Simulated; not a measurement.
A set of 12 reactions (carbene extrusion), with CCSD(T)/CBS values in kJ/mol:

```csv
reaction,ΔE
`CC(F)C=[Se]` → `FCC=[Se]` + `[CH2]` (triplet),455.3
`[CH3][SbH][CH3]` → `[CH2]` (triplet) + `[CH3][SbH2]`,460.2
`CC(F)(F)C(F)CF` → `CC(F)(F)CF` + `[CH]F`,374.1
`CC[SiH](O)P` → `[CH2]` (triplet) + `C[SiH](O)P`,421.9
`[CH3][SnH2][N]=C=O` → `[CH2]` (triplet) + `O=C=[N][SnH3]`,474.8
`CCN1BC1` → `CN1BC1` + `[CH2]` (triplet),444.2
`CNCF` → `[CH2]` (triplet) + `NCF`,405.4
`C[CH2][Sn][Cl]` → `[CH3][Sn][Cl]` + `[CH2]` (triplet),424.2
`CC(=N)O` → `[CH2]` (triplet) + `N=CO`,460.4
`C[SiH](N)[CH2][AlH2]` → `[CH2]` (triplet) + `C[SiH](N)[AlH2]`,506.4
`Cl[CH](Cl)[InH2]` → `Cl[C]Cl` + `[InH3]`,329.7
`C[CH2][Ga]([OH])[OH]` → `[CH2]` (triplet) + `[CH3][Ga]([OH])[OH]`,421.8
```

Program: an electronic-structure code. Geometries: PBE0-D4/def2-TZVP. ΔE: electronic, gas phase. CBS: MP2 limit from def2 TZ/QZ plus the TZ coupled-cluster correction, frozen cores. This one scheme is used for every species. Functionals use def2-TZVPP. B3LYP here is the variant with VWN-RPA as its local correlation; programs differ in this. Triplets are unrestricted, without spin–orbit coupling. def2 core potentials past Kr. For Ga, In, Sb, Se, Sn outer-core shells are correlated without core-valence functions, which leaves a few kJ/mol of doubt a bond. Scalar relativity is left out up to krypton. One conformer a species, not always the lowest.

(1) Give the mean, mean absolute and largest difference (level minus CCSD(T)/CBS, kJ/mol) for: r2SCAN-D4, B3LYP-D4, ωB97X-V, ωB97M-V, B2PLYP, PBE, r2SCAN, B3LYP, HF/def2-TZVPP, SCS-MP2/def2-TZVPP, CCSD/def2-TZVPP, HF/def2-QZVPP, MP2/CBS(def2), CCSD/CBS(def2). (Estimate.)

The largest T1 diagnostic in the set is 0.020, for `Cl[C]Cl` (customary mark 0.02).

CCSD(T)/CBS is a level of theory with its own doubt, and the functionals carry their triple-zeta basis error, so these figures describe this set and don't rank the functionals.

Results:

(1) Computed: 
```tsv
level	mean	mean absolute	largest
r2SCAN-D4	-19.4	23.1	-29.0
B3LYP-D4	-9.8	9.8	-18.1
ωB97X-V	7.1	7.6	13.3
ωB97M-V	0.0	3.4	-11.3
B2PLYP	-11.6	11.6	-15.9
PBE	-5.0	6.4	-24.9
r2SCAN	-21.3	24.6	-30.5
B3LYP	-21.2	21.2	-32.6
HF/def2-TZVPP	-133.2	133.2	-158.4
SCS-MP2/def2-TZVPP	2.1	2.2	5.5
CCSD/def2-TZVPP	-21.5	21.5	-28.1
HF/def2-QZVPP	-133.1	133.1	-158.0
MP2/CBS(def2)	17.3	17.3	33.5
CCSD/CBS(def2)	-9.8	10.0	-12.4
```

Wall-clock times of runs on species here (3 to 15 atoms): PBE0-D4/def2-TZVPP single point (27 runs), 0.5 to 17 s each on 2 to 4 threads, plus one NVIDIA H100 GPU for one of the runs; B97M-V/def2-TZVPP single point (22 runs), 1.1 to 15 s each on 2 to 4 threads, plus one NVIDIA H100 GPU for one of the runs; PBE0-D4/def2-TZVP relaxation (27 runs), 2.4 s to 2.7 min each on 2 to 4 threads, plus one NVIDIA H100 GPU for 2 of the runs; PBE0-D4/def2-TZVP vibrational analysis (22 runs), 1.9 s to 5 min each on 2 to 4 threads, plus one NVIDIA H100 GPU for 2 of the runs. They ran on various AMD EPYC, Arm Neoverse and Intel Xeon processors (where recorded). Some hosts and some GPUs were shared, so the times are rough. The program was a development build.
